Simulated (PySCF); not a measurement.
Bonds: Hf1-C2 2.488 Å, Hf1-C3 2.498 Å, Hf1-C4 2.497 Å, Hf1-C5 2.499 Å, Hf1-C6 2.496 Å, Hf1-Cl12 2.356 Å, Hf1-Cl13 2.355 Å, Hf1-Cl14 2.354 Å, C2-C3 1.418 Å, C2-C6 1.419 Å, C3-C4 1.415 Å, C4-C5 1.419 Å, C5-C6 1.415 Å. C2 carries H7; C3 carries H8; C4 carries H9; C5 carries H10; C6 carries H11.

Geometry: PBE0-D3(BJ)/def2-SVP; GIAO shifts from PySCF 2.14.0 with density-fitted response routines, gas phase, scalar relativity only through the core potential, averaged over equivalent atoms.

At wB97X-D/pcSseg-1 (def2-TZVP on Hf) (222 basis functions, 2.3 min wall time on 1 thread of an Intel Xeon, shared host):
```json
{"atoms": "C2/C3/C4/C5/C6", "δ (ppm)": "121.3"}
{"atoms": "H7/H8/H9/H10/H11", "δ (ppm)": "6.72"}
{"atoms": "Cl12/Cl13/Cl14", "δ (ppm)": "347.5"}
```

δ = σ(ref) − σ, references computed at the same level: 13C (σ = 184.54 ppm), 1H (σ = 31.38 ppm) vs TMS; 35Cl (σ = 939.37 ppm) vs HCl.

Q: Predict the values at PBE0/pcSseg-1 (def2-TZVP on Hf) on the same geometry.

A: 
```csv
atoms,δ at PBE0/pcSseg-1 (def2-TZVP on Hf),change
C2/C3/C4/C5/C6,120.5,-0.8
H7/H8/H9/H10/H11,6.71,-0.01
Cl12/Cl13/Cl14,377.6,+30.1
```

Referencing at the same level of theory: 13C (σ = 184.41 ppm) and 1H (σ = 31.27 ppm) vs TMS; HCl for 35Cl (σ = 943.27 ppm).

The largest change is at Cl12/Cl13/Cl14 (chlorine bonded to Hf). Cost: 222 basis functions, 2.3 min wall time on 1 thread of an Intel Xeon, shared host.

Hf is described by an effective core potential, so it has no shielding of its own here; spin–orbit effects on the atoms bonded to it, which can be large, are absent, and the values of these neighbours are rough.
